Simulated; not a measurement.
CH3N2S, charge +1, singlet, geometry from GFN2-xTB of the parent state (a state made from the parent by changing its charge); the program with B3LYP/aug-cc-pVDZ.

The program was given this input:
Input:
```yaml
crystal:
  periodic: [false, false, false]
  atoms:
    - {symbol: N, position_ang: [0.91593820, -1.01982025, 0.87564826]}
    - {symbol: C, position_ang: [0.03254071, -0.30981541, 0.26927437]}
    - {symbol: N, position_ang: [-1.30698194, -0.64004469, 0.52338340]}
    - {symbol: S, position_ang: [0.25125975, 1.00873979, -0.79375255]}
    - {symbol: H, position_ang: [1.85824927, -0.67763911, 0.69333554]}
    - {symbol: H, position_ang: [-1.41986191, -1.59427313, 0.84109213]}
    - {symbol: H, position_ang: [-1.91648140, -0.38997733, -0.24325456]}
basis:
  gaussian:
    orbitals: aug-cc-pVDZ
hamiltonian:
  xc: b3lyp
total_charge: 1
```

Task: Write the output that the program gives for this input, abridged.

Result: 
```
Functional definition: B3LYP
1228 factors; their error is unknown
mean field evaluation 1: about -14849.9492 eV, gradient 1.3e2 eV
mean field evaluation 2: about -14467.4905 eV, gradient 3.5e2 eV
mean field evaluation 4: about -14883.3534 eV, gradient 5.4e1 eV
mean field evaluation 8: about -14890.5317 eV, gradient 1.5e0 eV
mean field evaluation 16: about -14890.5377 eV, gradient 6.6e-2 eV
mean field evaluation 32: about -14890.5963 eV, gradient 8.2e-4 eV
mean field evaluation 64: about -14890.5441 eV, gradient 5.1e-1 eV
mean field -14890.59629461 eV, -547.2193206181 hartree, gradient 1.2e-5 eV, S^2 0.000000; 3 other end points of the search recorded, 0 dependent functions left out
reference -14890.59656618 eV, -547.2193305982 hartree; 19, 19 occupied and 104, 104 virtual orbitals, 1228 factors
Total energy: -14890.59656618 eV, -547.2193305982 hartree
```
